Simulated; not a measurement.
Reactions of C₄H₄S (`CC#CC=S`).

Computed with an electronic-structure code on PBE0-D4/def2-TZVP structures; ΔE is electronic, products minus reactants. CBS: MP2 limit from def2 TZ/QZ plus the TZ coupled-cluster correction, frozen cores. This one scheme is used for every species. DFT in def2-TZVPP. B3LYP here is the variant with VWN-RPA as its local correlation; programs differ in this. For Ge outer-core shells are correlated without core-valence functions, which leaves a few kJ/mol of doubt a bond. Scalar relativity is left out up to krypton. One conformer a species, not always the lowest.

```csv
reaction,ωB97M-V (kJ/mol),PBE0-D4 (kJ/mol),B3LYP-D4 (kJ/mol)
`CC#CC=S` + `OC(F)F` → `COC(F)F` + `C#CC=S`,81,91,83
`CC#CC=S` + `C[S][Ge][SH]` → `C[S][Ge][S]C` + `C#CC=S`,40,45,42
`CC#CC=S` + `[NH2][GeH3]` → `[NH2][GeH2][CH]=S` + `C#CC`,8,24,22
`CC#CC=S` + CH₃OH → `CC#COC` + `C=S`,85,95,95
`CC#CC=S` + H₂O → `CC#CO` + `C=S`,100,109,111
`CC#CC=S` + H₂S → `S=CS` + `C#CC`,4,9,10
```

Task: Give the CCSD(T)/CBS values in the same order. (Best estimate.)

Result: the program gave: 80, 35, 4, 93, 112, 5 kJ/mol.

Largest T1 diagnostic: 0.018, for `S=CS`.

Wall times of runs on species here: PBE0-D4/def2-TZVP vibrational analysis (13 runs), 0.8 s to 3.3 min each. They ran on 2 to 4 threads of various AMD EPYC, Arm Neoverse and Intel Xeon processors (where recorded), plus one NVIDIA H100 GPU for 2 of the runs. Some shared hosts and GPUs; development build.
